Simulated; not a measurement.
All-electron atom: the einsteinium ion Es23+ in [Xe] 4f14 5d8. All-electron calculation, Dirac Kohn-Sham, PBE, spin-unpolarised, spherical densities, finite nucleus; open shells fill j = l - 1/2 first; Fermi nuclear charge, rms radius 5.85 fm (estimated from 0.836 A^(1/3) + 0.57 fm). Program: a radial shooting solver on a logarithmic mesh with Libxc functionals.

Normalised radial functions P(r) = r R(r) (large component), r in bohr:

r,4f7/2,5s1/2,5p1/2
0.001773,0.0000,0.2676,0.0711
0.002031,0.0000,0.2837,0.0804
0.002346,0.0000,0.2998,0.0918
0.002688,0.0000,0.3136,0.1042
0.003079,0.0000,0.3252,0.1184
0.003556,0.0000,0.3342,0.1357
0.004074,0.0000,0.3384,0.1545
0.004668,0.0000,0.3373,0.1758
0.00539,0.0000,0.3289,0.2014
0.006176,0.0001,0.3124,0.2287
0.007075,0.0001,0.2862,0.2589
0.008171,0.0002,0.2464,0.2938
0.009362,0.0004,0.1960,0.3292
0.01073,0.0007,0.1325,0.3658
0.01239,0.0011,0.0512,0.4045
0.01419,0.0018,-0.0375,0.4385
0.01626,0.0030,-0.1348,0.4671
0.01878,0.0050,-0.2418,0.4868
0.02151,0.0080,-0.3388,0.4905
0.02465,0.0127,-0.4221,0.4738
0.02846,0.0205,-0.4821,0.4274
0.03261,0.0320,-0.4988,0.3508
0.03736,0.0493,-0.4642,0.2391
0.04315,0.0767,-0.3625,0.0832
0.04943,0.1147,-0.2036,-0.0930
0.05664,0.1686,0.0065,-0.2830
0.06541,0.2483,0.2583,-0.4740
0.07494,0.3502,0.4840,-0.6128
0.08585,0.4823,0.6485,-0.6761
0.09915,0.6579,0.7004,-0.6267
0.1136,0.8560,0.5949,-0.4519
0.1301,1.0787,0.3319,-0.1606
0.1503,1.3262,-0.0776,0.2296
0.1722,1.5494,-0.5013,0.5979
0.1973,1.7362,-0.8439,0.8705
0.2278,1.8639,-0.9900,0.9551
0.261,1.8941,-0.8448,0.7851
0.2991,1.8243,-0.4253,0.3788
0.3454,1.6457,0.2201,-0.2242
0.3957,1.3990,0.8615,-0.8229
0.4533,1.1099,1.3680,-1.3074
0.5236,0.7993,1.6296,-1.5795
0.5998,0.5369,1.5862,-1.5714
0.6872,0.3274,1.3212,-1.3473
0.7936,0.1719,0.9266,-0.9819
0.9093,0.0822,0.5676,-0.6283
1.042,0.0340,0.2963,-0.3454
1.203,0.0112,0.1232,-0.1531
1.378,0.0032,0.0441,-0.0587
1.579,0.0007,0.0126,-0.0182
1.824,0.0001,0.0026,-0.0041
2.089,0.0000,0.0004,-0.0007
2.394,0.0000,0.0001,-0.0001
2.765,0.0000,0.0000,0.0000
3.167,0.0000,0.0000,0.0000

4f7/2: eigenvalue -1074.6 eV, 0 radial nodes, <r> = 0.309 bohr, 90 % of the charge inside 0.473 bohr. 5s1/2: eigenvalue -937.34 eV, 4 radial nodes at r = 0.0134, 0.0564, 0.147, 0.330 bohr, <r> = 0.563 bohr, 90 % of the charge inside 0.790 bohr. 5p1/2: eigenvalue -859.53 eV, 3 radial nodes at r = 0.0461, 0.138, 0.328 bohr, <r> = 0.576 bohr, 90 % of the charge inside 0.813 bohr.

The calculation behind this needed 0.17 s of wall time on one thread (processor not recorded).
